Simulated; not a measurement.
PBE against B3LYP (VWN5) for WO2Cl2, multiplicity 1. Each level is taken at its own relaxed geometries (where no basis is named, def2-TZVP with def2 ECPs; DFT functionals carry a dispersion term only where D3 is named).

The structure compared is the lowest at B3LYP (VWN5) among those that both levels reach and that pass the checks made (modes over 15 cm⁻¹, clear bonding, no singlet with degenerate open orbitals and, where defined, T1 under 0.022 for singlets or 0.03 for open shells and <S²> within 0.1 of the pure value). Its geometry at B3LYP (VWN5):

```xyz
5

W     -0.0670    -0.0670     0.0000
Cl     1.9390    -0.3028     1.0436
Cl    -0.3028     1.9390    -1.0436
O     -1.3171    -0.2521     1.1438
O     -0.2521    -1.3171    -1.1438
```
Charge 0, spin multiplicity 1.

| quantity | PBE | B3LYP (VWN5) | PBE − B3LYP (VWN5) |
|---|---|---|---|
| mean Cl–W bond (Å) | 2.267 | 2.273 | -0.006 |
| mean O–W bond (Å) | 1.716 | 1.705 | +0.011 |
| highest mode (cm⁻¹) | 1002 | 1040 | -38 |
| harmonic zero-point energy (kcal/mol) | 5.49 | 5.64 | -0.14 |

The ab initio and DFT runs are restricted. Only some starts were tried; other isomers or loose complexes may lie lower. Modes are matched by rank, not by symmetry. 

B3LYP (VWN5) is itself an approximate functional, so these are differences between two approximations. Differences are taken before rounding.
Like structures have the same bonds, angles within 12° and torsions within 30°; open shells and d-metal species must also agree within 0.045 Å and 12 % in the top mode, and such a diatomic may not be both longer by over 0.015 Å and stiffer by over 3 % at one level, to screen out the grossest mismatches of electronic state.
Spin–orbit coupling is left out, which matters for heavy atoms.
Bonds are judged by distance (1.2 times the sum of covalent radii, 1.32 for bridging hydrogen, 1.5 where pieces are held stiffly; atoms across a flat four-ring of two O, N, S or halogen bridges, and doubly bridged s-block atoms, are not joined).
